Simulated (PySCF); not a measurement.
**Spin-rotation constants: `C=C[C@@H](C)C(=O)OC`, C6H10O2**

Molfile (atoms numbered from 1):
```
C6H10O2
     RDKit          3D

 18 17  0  0  0  0  0  0  0  0999 V2000
   -1.6608    1.1019   -1.6417 C   0  0  0  0  0  0  0  0  0  0  0  0
   -1.2329   -0.0180   -1.0911 C   0  0  0  0  0  0  0  0  0  0  0  0
   -0.7651   -0.1358    0.3331 C   0  0  1  0  0  0  0  0  0  0  0  0
   -1.4289   -1.3210    1.0331 C   0  0  0  0  0  0  0  0  0  0  0  0
    0.7394   -0.3444    0.2623 C   0  0  0  0  0  0  0  0  0  0  0  0
    1.2860   -1.3839    0.0084 O   0  0  0  0  0  0  0  0  0  0  0  0
    1.3845    0.8041    0.4950 O   0  0  0  0  0  0  0  0  0  0  0  0
    2.8030    0.7773    0.3998 C   0  0  0  0  0  0  0  0  0  0  0  0
   -1.9845    1.1429   -2.6678 H   0  0  0  0  0  0  0  0  0  0  0  0
   -1.7098    2.0250   -1.0876 H   0  0  0  0  0  0  0  0  0  0  0  0
   -1.1811   -0.9358   -1.6609 H   0  0  0  0  0  0  0  0  0  0  0  0
   -0.9572    0.7987    0.8656 H   0  0  0  0  0  0  0  0  0  0  0  0
   -1.1437   -1.3516    2.0821 H   0  0  0  0  0  0  0  0  0  0  0  0
   -1.1129   -2.2483    0.5616 H   0  0  0  0  0  0  0  0  0  0  0  0
   -2.5108   -1.2372    0.9646 H   0  0  0  0  0  0  0  0  0  0  0  0
    3.1727    1.5985    1.0097 H   0  0  0  0  0  0  0  0  0  0  0  0
    3.1070    0.9128   -0.6400 H   0  0  0  0  0  0  0  0  0  0  0  0
    3.1863   -0.1788    0.7620 H   0  0  0  0  0  0  0  0  0  0  0  0
  1  2  2  0
  2  3  1  0
  3  4  1  0
  3  5  1  0
  5  6  2  0
  5  7  1  0
  7  8  1  0
  1  9  1  0
  1 10  1  0
  2 11  1  0
  3 12  1  1
  4 13  1  0
  4 14  1  0
  4 15  1  0
  8 16  1  0
  8 17  1  0
  8 18  1  0
M  END
```

Theory: PySCF, GIAO B3LYP/pcSseg-1 magnetisability, rotational g tensor and spin-rotation constants, non-relativistic, gas phase. Geometry: GFN2-xTB.

Task: Give the nuclear spin-rotation constants along the inertial axes (H = +C I·J) beside the isotropic shieldings.

Result: Rotational constants 2.9382, 1.4713, 1.1624 GHz. A star marks the isotopologue with that one atom substituted, in its own axes.
```csv
atom,isotope,Caa (kHz),Cbb (kHz),Ccc (kHz),mean (kHz),σ (ppm)
H9,1H,-0.159,-0.080,-0.025,-0.088,26.6
H10,1H,-0.320,-0.103,0.060,-0.121,26.4
H11,1H,-0.301,-0.124,0.081,-0.115,25.9
H12,1H,-0.317,-0.138,0.039,-0.139,28.8
H13,1H,-0.222,-0.101,-0.065,-0.129,30.6
H14,1H,-0.330,-0.097,-0.009,-0.146,30.0
H15,1H,0.056,-0.162,-0.131,-0.079,30.9
H16,1H,-0.188,-0.125,-0.015,-0.109,28.2
H17,1H,-0.310,-0.057,-0.023,-0.130,28.4
H18,1H,-0.204,0.028,-0.104,-0.093,27.1
C1,13C*,0.671,0.394,0.487,0.517,59.7
C2,13C*,0.746,0.456,0.564,0.589,32.0
C3,13C*,0.573,0.317,0.229,0.373,129.0
C4,13C*,0.460,0.202,0.187,0.283,161.9
C5,13C*,1.474,0.522,0.391,0.795,-0.1
O6,17O*,-1.387,-0.482,-0.436,-0.768,-81.1
O7,17O*,-0.822,-0.216,-0.236,-0.425,140.4
C8,13C*,0.454,0.337,0.252,0.348,128.4
```
For the geometry as given, no vibrational averaging.

Task: How do the rotational constants and the g tensor change when H9, H10, H11, H12, H13, H14, H15, H16, H17, H18 are replaced by deuterium?

Result: Constants 2.4261, 1.2505, 0.9855 GHz; g -0.0152, -0.0074, -0.0083, against -0.0183, -0.0090, -0.0096 before.

Timing: a run of the PySCF calculation behind this (18 atoms in its input) needed 35 s of wall time on one thread of Arm Neoverse V2, with a peak memory of 0.83 GiB. The host was shared with other jobs.
